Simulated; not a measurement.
Harmonic frequencies (cm⁻¹) at PBE0-D4/def2-TZVP from the program: 96, 160, 304, 411, 448, 503, 518, 597, 644, 693, 715, 824, 894, 911, 913, 1114, 2236, 2238, 2265, 2271, 3142.

(1) Which molecule is it?
A. `BrC1[SiH2][SiH2]1`
B. `CC1BB1`
C. `BC1C=CN1`
D. `F[CH]1O[CH2][GaH]1`

Results:

(1) A.

Wall times of runs on species here: PBE0-D4/def2-TZVP vibrational analysis (4 runs), 2 to 2.8 min each. They ran on 2 to 4 threads of Arm Neoverse V1 or Intel Xeon Platinum 8375C. Shared hosts; development build.
